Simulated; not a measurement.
Q: No V, 98 electrons, occupied as [Hg] 5f12.5 6p5.5 (fractional occupations, a model configuration). All-electron calculation, Dirac Kohn-Sham, PW91, spin-unpolarised, spherical densities, finite nucleus; open shells are shared between the two j in proportion to 2j + 1; Fermi nuclear charge, rms radius 5.9 fm (estimated from 0.836 A^(1/3) + 0.57 fm). Program: a radial shooting solver on a logarithmic mesh with Libxc functionals. Some entries of the table are withheld. Estimate them.

| orbital | occ. | eigenvalue (hartree) | r(max) (bohr) |
|---|---|---|---|
| 1s1/2 | 2 | -5494.976 | 0.006636 |
| 2s1/2 | 2 | -1070.370 | 0.04114 |
| 2p1/2 | 2 | -1037.859 | 0.02830 |
| 2p3/2 | 4 | -799.4527 | 0.03864 |
| 3s1/2 | 2 | (1) | (2) |
| 3p1/2 | 2 | -264.6180 | (3) |
| 3p3/2 | 4 | -208.2254 | (4) |
| 3d3/2 | 4 | (5) | 0.09729 |
| 3d5/2 | 6 | (6) | 0.1025 |
| 4s1/2 | 2 | -76.58992 | 0.2591 |
| 4p1/2 | 2 | -69.37037 | 0.2540 |
| 4p3/2 | 4 | -53.92503 | 0.2920 |
| 4d3/2 | 4 | -42.55002 | 0.2784 |
| 4d5/2 | 6 | -39.84104 | 0.2888 |
| 4f5/2 | 6 | -24.85124 | 0.2400 |
| 4f7/2 | 8 | -24.08976 | 0.2444 |
| 5s1/2 | 2 | -19.04032 | 0.5249 |
| 5p1/2 | 2 | -16.00925 | 0.5342 |
| 5p3/2 | 4 | -11.93475 | 0.6091 |
| 5d3/2 | 4 | -7.49852 | 0.6417 |
| 5d5/2 | 6 | -6.89835 | 0.6648 |
| 6s1/2 | 2 | -4.00844 | 1.091 |
| 6p1/2 | 1.83333 | -3.06752 | 1.172 |
| 6p3/2 | 3.66667 | -2.38186 | 1.376 |
| 5f5/2 | 5.35714 | -1.97860 | (7) |
| 5f7/2 | 7.14286 | -1.88474 | (8) |

A: 
(1) 3s1/2 eigenvalue (hartree): -279.9474
(2) 3s1/2 r(max) (bohr): 0.1170
(3) 3p1/2 r(max) (bohr): 0.1074
(4) 3p3/2 r(max) (bohr): 0.1276
(5) 3d3/2 eigenvalue (hartree): -184.1142
(6) 3d5/2 eigenvalue (hartree): -173.4536
(7) 5f5/2 r(max) (bohr): 0.7709
(8) 5f7/2 r(max) (bohr): 0.7870

Run time: the calculation behind this needed 0.18 s (wall time) on one thread (processor not recorded).
